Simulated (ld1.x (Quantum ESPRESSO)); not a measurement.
Building the RRKJ potential for promethium (Pm) (LDA (PZ), fully relativistic).

```
Element                 : Pm (Z = 61)
Generator               : ld1.x (Quantum ESPRESSO) 7.5
Type                    : norm-conserving RRKJ (Kleinman–Bylander form)
Functional              : LDA (PZ)
Relativity              : fully relativistic
Frozen core             : [Kr] 4d10
Valence charge          : 15
Reference configuration : 4f5 5s2 5p6 5d1 6s1 6p0
Partial waves           : 5s (bound): rc 2.00 bohr; 5p (bound): rc 2.45 bohr; 5d (bound): rc 2.35 bohr; 4f (bound): rc 0.90 bohr
Local potential         : all-electron potential smoothed inside 1.70 bohr (lloc = -2)
Core correction         : Bessel-smoothed model core inside 0.65 bohr
```

Open shells are filled in proportion to 2j + 1 (rel_dist='average').

Occupied shells without a wave of their own: 6s. They enter only through the test configuration that unscreens the potential, and ld1.x also counts them in the model core charge.

Calculated quality:

```
Largest excitation error : -432 meV (all-electron minus pseudo) for 4f5 5s2 5p6 5d0 6s0 6p0, out of 7 test configurations
```

A Bessel basis up to 400 Ry misses an occupied level by 0.04 Ry, so cutoffs and ghosts were not judged. ld1.x takes every shell without a wave as core, so the model core holds the 6s electrons as well and exchange and correlation see them twice. This cancels in the reference configuration, but the file is broken for other ones, and its errors say nothing about a proper core correction.

Generation and tests took about 2.9 s on one core of a shared server CPU.
